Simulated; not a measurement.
Values are calculated unless marked as measured or tabulated.
Cm IV, 93 electrons, occupied as [Rn] 5f7.

Code: a radial shooting solver on a logarithmic mesh with Libxc functionals. Model: non-relativistic Kohn-Sham, LDA (Slater exchange, Perdew-Wang correlation), spin-unpolarised, spherical densities, point nucleus; relativity is left out, which matters for an element this heavy.

Energy parts (eV):
part                       energy
total                  -772395.65
kinetic                 772192.02
electron-nucleus      -1830346.30
Hartree                 298149.58
exchange-correlation    -12390.96

Orbitals (lengths in bohr, moments of r in powers of bohr):
| orbital | occ. | eigenvalue (eV) | <r> |
|---|---|---|---|
| 1s | 2 | -109709.2 | 0.01575 |
| 2s | 2 | -19216.95 | 0.06582 |
| 2p | 6 | -18625.08 | 0.05546 |
| 3s | 2 | -4929.289 | 0.1634 |
| 3p | 6 | -4636.069 | 0.1547 |
| 3d | 10 | -4086.456 | 0.1338 |
| 4s | 2 | -1288.572 | 0.3461 |
| 4p | 6 | -1151.118 | 0.3447 |
| 4d | 10 | -893.7581 | 0.3391 |
| 4f | 14 | -535.2225 | 0.3226 |
| 5s | 2 | -301.2592 | 0.7048 |
| 5p | 6 | -246.4540 | 0.7318 |
| 5d | 10 | -149.7296 | 0.8048 |
| 5f | 7 | -38.0349 | 1.107 |
| 6s | 2 | -62.5439 | 1.564 |
| 6p | 6 | -46.9539 | 1.739 |

The highest occupied level is 5f at -38.035 eV. The electron density at the nucleus is 6.387e+05 e/bohr^3. Virial ratio -V/T = 2.00026.

The calculation behind this needed 0.18 s of wall time on one thread (processor not recorded).
